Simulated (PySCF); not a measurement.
## Telling isomers of C₇H₁₀O apart by NMR

[PySCF: GIAO PBE0/pcSseg-1 shieldings; geometry from GFN2-xTB; one conformer; non-relativistic; no solvent model; fast rotation and ring inversion assumed for equivalent nuclei]

Scale: $^{1}$H (σ = 31.72 ppm), $^{13}$C (σ = 186.93 ppm) against TMS (reference shieldings calculated alike). Where no couplings were computed, multiplicities follow the n + 1 count of equivalent neighbours, and m marks all less simple cases (inequivalent or close neighbours, rings, F or P nearby). Shifts are as computed. Against solution values, carbons near 30 ppm lie about +3 ppm off and those near 130 ppm about +5 ppm. Of 1211 compounds with measured shifts, 218 miss one by over three times the rms of a fit or turn the order of signals round; such compounds aren't used in these exercises.

(1) Tabulate the signals of `C=CCC(=C)C(C)=O`, `C=C/C=C/C(=C)OC`, `CCCc1ccoc1`, `C=C[C@@H]1C=CO[C@@H]1C` and their relative energies.

(2) What is the quickest way to tell C=CCC(=C)C(C)=O from CCCc1ccoc1?

(3) What is the quickest way to tell C=C/C=C/C(=C)OC from C=C[C@@H]1C=CO[C@@H]1C?

(4) What is the quickest way to tell C=CCC(=C)C(C)=O from C=C/C=C/C(=C)OC?

Answers

(1) 
| SMILES | carbon types | δC | δH | E rel. (kcal/mol) |
| --- | --- | --- | --- | --- |
| C=CCC(=C)C(C)=O | 2×C 1×CH 3×CH2 1×CH3 | 200.5, 150.0, 149.3, 134.9, 124.5, 44.9, 30.7 | 6.76 (br s, 1H), 5.91 (m, 1H), 5.70 (br s, 1H), 5.53 (m, 1H), 5.46 (m, 1H), 3.24 (d, 2H), 2.41 (s, 3H) | 19.1 |
| C=C/C=C/C(=C)OC | 1×C 3×CH 2×CH2 1×CH3 | 168.1, 145.2, 138.7, 136.8, 126.2, 91.0, 56.0 | 6.90 (m, 1H), 6.61 (m, 1H), 6.08 (d, 1H), 5.60 (m, 1H), 5.48 (m, 1H), 4.32 (m, 1H), 4.18 (m, 1H), 3.82 (s, 3H) | 31.9 |
| CCCc1ccoc1 | 1×C 3×CH 2×CH2 1×CH3 | 148.1, 145.6, 131.7, 117.8, 30.5, 27.2, 14.1 | 7.51 (m, 1H), 7.37 (m, 1H), 6.53 (m, 1H), 2.56 (t, 2H), 1.48 (m, 2H), 0.90 (t, 3H) | 0.0 |
| C=C[C@@H]1C=CO[C@@H]1C | 5×CH 1×CH2 1×CH3 | 153.7, 149.4, 121.5, 107.5, 82.5, 56.6, 20.4 | 6.32 (d, 1H), 6.12 (m, 1H), 5.35 (m, 1H), 5.27 (m, 1H), 4.86 (m, 1H), 4.77 (m, 1H), 3.74 (m, 1H), 1.27 (d, 3H) | 21.8 |

Energies are electronic energies at PBE0/pcSseg-1 on these geometries, without zero-point or thermal terms, each for the one conformer computed, which needn't be the lowest.

(2) Both give the same number of carbon signals, but DEPT or the intensities differ. The first has a ketone carbonyl carbon (C) at 200.5 ppm, the second an aromatic CH at 117.8 ppm. Their most deshielded carbons lie at 200.5 and 148.1 ppm. In the proton spectra the most deshielded non-exchanging signals are 6.76 (br s, 1H) and 7.51 (m, 1H).

(3) Both give the same number of carbon signals, but DEPT or the intensities differ. The first has an alkene carbon bearing oxygen (C) at 168.1 ppm, the second an allylic sp3 CH at 56.6 ppm. Their most deshielded carbons lie at 168.1 and 153.7 ppm. In the proton spectra the most deshielded non-exchanging signals are 6.90 (m, 1H) and 6.32 (d, 1H).

(4) Both give the same number of carbon signals, but DEPT or the intensities differ. The first has an allylic sp3 CH2 at 44.9 ppm, the second a β carbon of an enol-ether or enamine type C=C (CH2) at 91.0 ppm. Their most deshielded carbons lie at 200.5 and 168.1 ppm.

Run times: 4 timed runs behind this (PBE0/pcSseg-1 NMR shielding; inputs of 18 atoms) took 26 to 52 s of wall time each, on one thread of Arm Neoverse V2 (where recorded). Some hosts were shared with other jobs, which can slow a run.
